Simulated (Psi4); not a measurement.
A dimer, H3N ··· C5H5N (SMILES N and c1ccncc1); the first 4 atoms form monomer A.

```
15

N      0.0014    -0.0009     0.2791
H     -0.5526    -0.7639    -0.0926
H     -0.3863     0.8606    -0.0883
H      0.9374    -0.0957    -0.0982
C      8.2993    -2.0986    -2.6647
C      7.5001    -1.5639    -3.6658
C      6.2124    -1.1548    -3.3383
N      5.7002    -1.2476    -2.1112
C      6.4773    -1.7626    -1.1585
C      7.7776    -2.2007    -1.3825
H      9.3077    -2.4287    -2.8793
H      7.8625    -1.4641    -4.6802
H      5.5625    -0.7328    -4.0976
H      6.0402    -1.8287    -0.1677
H      8.3622    -2.6106    -0.5697
```

### Question
What interaction energy does SAPT0/jun-cc-pVDZ, frozen core run with Psi4 give, and which attractive term is the largest?

### Answer
Total -1.42 kJ/mol: electrostatics -1.25, exchange 0.00, induction -0.03, dispersion -0.14. The most attractive term is electrostatics.
